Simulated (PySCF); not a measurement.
bromine atom (Br), doublet. Base run: DF-M062X/aug-cc-pVDZ in PySCF.

Here is a job for PySCF.
```python
from pyscf import gto, scf, dft
import numpy

mol = gto.M(
    atom='''
Br    0.000000    0.000000    0.000000
''',
    basis='aug-cc-pvdz',
    charge=0,
    spin=1,
    verbose=4,
)
print('smallest overlap eigenvalue', numpy.linalg.eigvalsh(mol.intor('int1e_ovlp'))[0])

mf = dft.UKS(mol)
mf.xc = 'm062x'
mf = mf.density_fit(auxbasis='def2-universal-jkfit')
mf.kernel()
```

The base run was repeated with changes; each row names its change, and settings that it needs were set with it.

```
change                                            ΔE vs base (mEh)  basis functions  orbitals kept  SCF cycles
------------------------------------------------  ----------------  ---------------  -------------  ----------
base                                                         0.000               36             36           7
cart = on                                                   -4.484               39             39           7
remove_linear_dep_ threshold = 1e-8                          0.000               36             36           7
remove_linear_dep_ threshold = 1e-6                          0.000               36             36           7
remove_linear_dep_ threshold = 1e-2                          0.000               36             36           7
remove_linear_dep_ threshold = 1e-3                          0.000               36             36           7
uncontracted = on (with basis='unc-aug-cc-pvdz')           -28.125               86             86           8
remove_linear_dep_ threshold = 1e-5                          0.000               36             36           7
remove_linear_dep_ threshold = 1e-4                          0.000               36             36           7
```

Open shells are given as the SCF converged; they aren't shown to be the lowest states, and a large step between rows can be another state.
